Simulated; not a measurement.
Tc III, 41 electrons, occupied as [Kr] 4d3 5s2 (not the ground configuration).

Calculated with a radial shooting solver on a logarithmic mesh with Libxc functionals: non-relativistic Kohn-Sham, r2SCAN, spin-polarised, spherical densities, point nucleus; open shells are filled with parallel spins first (spin-orbit coupling, left out, can overturn this in heavy ions); meta-GGA in the generalised Kohn-Sham scheme; relativity is left out, which matters for an element this heavy.

Energy parts (eV):
total: -114435.588
kinetic: 114384.759
electron-nucleus: -271286.093
Hartree: 45877.925
exchange-correlation: -3412.179

Orbitals (lengths in bohr, moments of r in powers of bohr; r(max) is where P^2 peaks; r(90%) holds 90 % of the orbital's charge):
| orbital | occ. | eigenvalue (eV) | r(max) | r(90%) |
|---|---|---|---|---|
| 1s down | 1 | -20388.50 | 0.02345 | 0.0631 |
| 1s up | 1 | -20388.48 | 0.02345 | 0.0631 |
| 2s up | 1 | -2893.798 | 0.1308 | 0.238 |
| 2s down | 1 | -2893.074 | 0.1308 | 0.238 |
| 2p up | 3 | -2670.966 | 0.1029 | 0.215 |
| 2p down | 3 | -2670.456 | 0.1029 | 0.215 |
| 3s up | 1 | -529.5160 | 0.3827 | 0.628 |
| 3s down | 1 | -529.3314 | 0.3828 | 0.628 |
| 3p up | 3 | -442.4049 | 0.3702 | 0.634 |
| 3p down | 3 | -442.1268 | 0.3703 | 0.634 |
| 3d up | 5 | -283.4185 | 0.3122 | 0.634 |
| 3d down | 5 | -282.8556 | 0.3125 | 0.633 |
| 4s up | 1 | -97.9774 | 0.9730 | 1.56 |
| 4s down | 1 | -94.8261 | 0.9676 | 1.55 |
| 4p up | 3 | -72.0324 | 1.028 | 1.71 |
| 4p down | 3 | -68.6913 | 1.022 | 1.70 |
| 4d up | 3 | -31.2965 | 1.209 | 2.27 |
| 4d down | 0 | -27.9058 | 1.203 | 2.36 |
| 5s up | 1 | -21.4943 | 2.448 | 3.86 |
| 5s down | 1 | -20.5357 | 2.527 | 4.03 |

The highest occupied level is 5s down at -20.536 eV. The configuration is held as typed, so some empty levels lie below it. The density falls to 0.001 e/bohr^3 at r = 4.21 bohr. Virial ratio -V/T = 2.00044. The electron density at the nucleus is 5.553e+04 e/bohr^3. Summed over all electrons, <r^2> = 40.21 bohr^2, which gives a Langevin (diamagnetic) susceptibility term of -31.8 x 10^-6 cm^3/mol. The spin density at the nucleus is 0.239 e/bohr^3 (1s 0.029, 2s -0.694, 3s 0.506, 4s -1.616, 5s 2.015). Spin moment in Bohr magnetons: 3.

Cost: the calculation behind this took 0.15 s on one thread (processor not recorded).
